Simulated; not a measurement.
The numbers below are computed, except where a source is named.
Os XIV, 63 electrons, occupied as [Kr] 4d10 4f(5/2: 6, 7/2: 7) 5s2 5p(1/2: 2, 3/2: 0) (the NIST ground configuration).

Level of theory: Dirac Kohn-Sham, PBE, spin-unpolarised, spherical densities, finite nucleus; Fermi nuclear charge, rms radius 5.4126 fm (a radial shooting solver on a logarithmic mesh with Libxc functionals).

Energy parts (eV):
part                       energy
total                  -468694.53
kinetic                 531985.95
electron-nucleus      -1158110.98
Hartree                 166454.48
exchange-correlation     -9023.98

Orbitals (lengths in bohr, moments of r in powers of bohr; <r^-3> diverges for s and p1/2; r(max) is where P^2 peaks; r(90%) holds 90 % of the orbital's charge):
orbital	occ.	eigenvalue (eV)	r(90%)	r(max)	<r^-3>	<r>	small-component weight
1s1/2	2	-73995.72	0.0323	0.01103	-	0.01774	8.26e-02
2s1/2	2	-13091.75	0.116	0.06360	-	0.07426	1.88e-02
2p1/2	2	-12548.51	0.102	0.04710	-	0.06130	1.89e-02
2p3/2	4	-11017.11	0.113	0.05415	17920	0.06949	1.69e-02
3s1/2	2	-3242.005	0.284	0.1790	-	0.1933	6.23e-03
3p1/2	2	-2998.357	0.276	0.1674	-	0.1834	6.17e-03
3p3/2	4	-2664.186	0.297	0.1818	4101	0.1985	5.62e-03
3d3/2	4	-2255.182	0.270	0.1420	712.2	0.1733	5.50e-03
3d5/2	6	-2182.755	0.276	0.1460	599.9	0.1780	5.35e-03
4s1/2	2	-881.4053	0.618	0.4047	-	0.4303	2.09e-03
4p1/2	2	-778.8313	0.630	0.4036	-	0.4338	2.00e-03
4p3/2	4	-699.5654	0.677	0.4334	975.8	0.4665	1.79e-03
4d3/2	4	-530.7512	0.712	0.4278	151.0	0.4772	1.60e-03
4d5/2	6	-515.9044	0.727	0.4371	124.7	0.4878	1.54e-03
4f5/2	6	-300.7593	0.829	0.3975	25.48	0.5196	1.20e-03
4f7/2	7	-297.7045	0.838	0.4019	24.35	0.5255	1.18e-03
5s1/2	2	-317.9422	1.30	0.8765	-	0.9240	6.08e-04
5p1/2	2	-281.9494	1.37	0.9158	-	0.9717	5.52e-04
5p3/2	0	-264.5872	1.45	0.9761	217.8	1.031	5.06e-04

The highest occupied level is 5p1/2 at -281.95 eV. Summed over all electrons, <r^2> = 13.56 bohr^2, which gives a Langevin (diamagnetic) susceptibility term of -10.7 x 10^-6 cm^3/mol. The density falls to 0.001 e/bohr^3 at r = 2.03 bohr.

Run time: the run behind this needed 0.15 s (wall time) on one thread (processor not recorded).
